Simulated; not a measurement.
`FC(F)(F)[SeH]` + CH₄ → `CC(F)(F)[SeH]` + H–F at 600 K and 1 bar (formal exchange of groups at a C–F bond).

Gas-phase electronic energies from the program, PBE0-D4/def2-TZVP geometries. CBS: MP2 limit from def2 TZ/QZ plus the TZ coupled-cluster correction, frozen cores. This one scheme is used for every species. For Se outer-core shells are correlated without core-valence functions, which leaves a few kJ/mol of doubt a bond. Scalar relativity is left out up to krypton. Each species was taken in one conformer, which may not be the lowest.

```json
{"species": "`FC(F)(F)[SeH]`", "CCSD(T)/CBS energy (Eh)": "-2738.71864", "H − E (kJ/mol)": "103.2", "S (J/(mol·K))": "386.3"}
{"species": "CH₄", "CCSD(T)/CBS energy (Eh)": "-40.46206", "H − E (kJ/mol)": "140.4", "S (J/(mol·K))": "215.7"}
{"species": "`CC(F)(F)[SeH]`", "CCSD(T)/CBS energy (Eh)": "-2678.79339", "H − E (kJ/mol)": "205.5", "S (J/(mol·K))": "413.9"}
{"species": "H–F", "CCSD(T)/CBS energy (Eh)": "-100.39570", "H − E (kJ/mol)": "42.3", "S (J/(mol·K))": "194.0"}
```

H − E and S are ideal-gas, rigid-rotor, harmonic terms from PBE0-D4/def2-TZVP, for one conformer and one mirror image of each species. 1 Eh = 2625.50 kJ/mol, R = 8.31446 J/(mol·K).

Question: By hand: ΔE, ΔH, ΔS and ΔG.

Answer: ΔE = (-2678.79339) + (-100.39570) − (-2738.71864) − (-40.46206) = -0.00839 Eh = -22.0 kJ/mol. Δ(H − E) = 205.5 + 42.3 − 103.2 − 140.4 = 4.2, so ΔH = -17.8 kJ/mol. ΔS = 413.9 + 194.0 − 386.3 − 215.7 = 5.9 J/(mol·K). ΔG = -17.8 − 600 × (5.9)/1000 = -21.3 kJ/mol.

Question: By hand: the equilibrium constant, and the temperature at which ΔG would vanish if ΔH and ΔS stayed fixed.

Answer: log₁₀ K = −ΔG/(RT ln 10) = 1.9. ΔH and −TΔS have one sign here, so there is no such temperature.

The number of gas molecules stays the same, so ΔS is small and ΔH decides. A doubt of 5 kJ/mol in ΔE shifts log₁₀ K by 0.4 here. Other conformers and mirror images would add mixing entropy, several J/(mol·K) or more a flexible species. These are equilibria of isolated gas molecules and say nothing of rates. Largest T1 diagnostic: 0.011 (customary marks: 0.02 for closed shells, 0.045 for open ones).

ΔS is within the doubt of such terms, so its sign, and with it that verdict, could turn.

Wall-clock times of runs on species here (2 to 9 atoms): PBE0-D4/def2-TZVP relaxation (4 runs), 0.76 to 19 s each; PBE0-D4/def2-TZVP vibrational analysis (4 runs), 1.2 to 83 s each. They ran on 2 to 4 threads of Arm Neoverse V2 or Intel Xeon Platinum 8581C (where recorded). Some hosts were shared with other jobs. The program was a development build.
